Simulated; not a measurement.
The astatine anion At-, [Rn], held by a Watson sphere: a shell of charge +0.88 at radius R that stands for the Madelung well of a crystal (potential energy -0.88/R inside, -0.88/r outside, in hartree with lengths in bohr). All-electron calculation, scalar-relativistic Kohn-Sham, PBE, spin-unpolarised, spherical densities, finite nucleus; Fermi nuclear charge, rms radius of each element as measured or else 0.836 A^(1/3) + 0.57 fm. Program: a radial shooting solver on a logarithmic mesh with Libxc functionals. Response by self-consistent Sternheimer equations with the Hartree and adiabatic LDA kernel, the relativistic mass of each level held fixed and spin-orbit coupling left out. The sphere does not respond.

R (bohr)  e(5d) (eV)  e(6s) (eV)  e(6p) (eV)  <r> 6p (bohr)  sum of <r^2> (bohr^2)  X-ray form factor at sin(theta)/lambda = 0.3 1/angstrom  alpha (bohr^3)
4.25         -37.099     -17.132      -5.048          2.798                  91.63                                                   63.693           66.51
4.49         -36.941     -16.953      -4.867          2.811                  92.24                                                   63.695           69.38
4.93         -36.660     -16.645      -4.552          2.829                  93.17                                                   63.698           74.33
4.99         -36.623     -16.605      -4.511          2.831                  93.28                                                   63.698           74.97
5.44         -36.354     -16.319      -4.218          2.844                  94.00                                                   63.699           79.49
5.84         -36.131     -16.087      -3.980          2.853                  94.50                                                   63.700           83.07

Estimate the row for R = 6.04 bohr.

Answer. e(5d) (eV) -36.025; e(6s) (eV) -15.978; e(6p) (eV) -3.869; <r> 6p (bohr) 2.856; sum of <r^2> (bohr^2) 94.71; X-ray form factor at sin(theta)/lambda = 0.3 1/angstrom 63.700; alpha (bohr^3) 84.70.

Run times: 7 timed runs behind this took 0.2 to 0.25 s of wall time each (median 0.24 s), on one thread (processor not recorded).
